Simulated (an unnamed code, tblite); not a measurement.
Two members of one family (Series TiCl3X), computed with the unnamed code in the gas phase. The two geometries come from different levels. Binding counts from free atoms in the multiplicity of their measured ground term, without zero-point energy. Singlets are spin-restricted. Sets without diffuse functions give affinities that are too small. Names give formal oxidation states. A dash marks a value that wasn't run or was left out as unsound. The structures are stationary points that may keep the symmetry of their start. Remarks come from the PBE and PBE0 runs and from stability tests at other levels; not every state was tested. A HOMO above zero means that the electron is unbound at that level and held by the basis, or that self-interaction error raises the level; the energy of removing that electron tells which.

First: Ti(OiPr)Cl3 (singlet, charge 0, r2SCAN-D4/def2-SVP geometry).

```xyz
15

Ti    0.953   -1.323    1.636
O     0.818   -0.018    0.516
C     0.205    0.694   -0.561
C    -0.916    1.548    0.006
C    -0.255   -0.305   -1.610
H     1.000    1.341   -0.978
H    -1.682    0.906    0.470
H    -1.387    2.136   -0.796
H    -0.530    2.240    0.768
H     0.584   -0.934   -1.941
H    -1.040   -0.957   -1.193
H    -0.665    0.222   -2.485
Cl    1.930   -2.995    0.606
Cl   -1.103   -1.885    2.166
Cl    2.090   -0.671    3.397
```

```
              level  HOMO (eV)  LUMO (eV)  gap (eV)  vertical EA (eV)  binding per atom (eV)
    PBE-D4/def2-SVP      -7.37      -3.63      3.74              0.62                   4.31
   PBE-D4/def2-TZVP      -7.54      -3.76      3.78                 –                      –
  PBE-D4/def2-TZVPD      -7.57      -3.80      3.77                 –                      –
r2SCAN-D4/def2-TZVP      -7.89      -3.78      4.12                 –                      –
   PBE0-D4/def2-SVP      -8.86      -2.98      5.89              1.46                   4.16
```

Metal–donor distances: 1 × O 1.73 Å, 3 × Cl 2.19 to 2.20 Å. Remarks: HOMO above zero (-1 doublet).

Second: Ti(NMeEt)Cl3 (singlet, charge 0, PBE0-D4/def2-SVP geometry).

```xyz
16

Ti    1.796   -0.984    0.038
N     0.406    0.168   -0.147
C     0.567    1.376    0.630
C    -0.829    0.021   -0.895
C    -2.015   -0.366   -0.024
H     0.534    2.267   -0.024
H    -0.212    1.468    1.406
H     1.542    1.383    1.143
H    -1.029    0.973   -1.422
H    -0.672   -0.743   -1.670
H    -2.923   -0.455   -0.640
H    -1.834   -1.335    0.464
H    -2.215    0.381    0.759
Cl    1.937   -1.466    2.178
Cl    3.613    0.060   -0.630
Cl    1.333   -2.747   -1.166
```

Task: Estimate how these quantities change from the first to the second (second minus first).

Result: 
| level | Δ HOMO (eV) | Δ LUMO (eV) | Δ gap (eV) | Δ vertical EA (eV) | Δ binding per atom (eV) |
| --- | --- | --- | --- | --- | --- |
| PBE-D4/def2-SVP | 1.19 | 0.02 | -1.17 | 0.07 | -0.14 |
| PBE-D4/def2-TZVP | 1.21 | 0.01 | -1.20 | – | – |
| PBE-D4/def2-TZVPD | 1.21 | 0.01 | -1.20 | – | – |
| r2SCAN-D4/def2-TZVP | 1.30 | 0.07 | -1.23 | – | – |
| PBE0-D4/def2-SVP | 1.31 | 0.17 | -1.14 | -0.03 | -0.13 |

Metal–donor distances: 1 × N 1.81 Å, 3 × Cl 2.19 to 2.20 Å. The relaxed triplet lies at 1.49 eV (PBE0-D4/def2-TZVP) to 2.44 eV (LDA (SPW92)/def2-TZVP) from the singlet. Remarks: HOMO above zero (-1 doublet).

Cost, on Arm Neoverse V1 or Arm Neoverse V2, for example: PBE-D4/def2-SVP single point in the unnamed code (4 runs, 15 to 16 atoms), 4 to 23 s each on 4 threads; PBE-D4/def2-TZVPD single point in the unnamed code (2 runs, 15 to 16 atoms), 13 s each on 4 threads; PBE0-D4/def2-SVP single point in the unnamed code (4 runs, 15 to 16 atoms), 5.5 to 32 s each on 4 threads; PBE0-D4/def2-TZVP single point in the unnamed code (4 runs, 15 to 16 atoms), 16 to 47 s each on 4 threads; r2SCAN-D4/def2-SVP relaxation in the unnamed code (15 atoms), 54 s on 4 threads; PBE0-D4/def2-SVP relaxation in the unnamed code (16 atoms), 84 s on 4 threads. The times give a sense of scale, and aren't a controlled comparison. The hosts were shared with other jobs. The unnamed code was a development build.
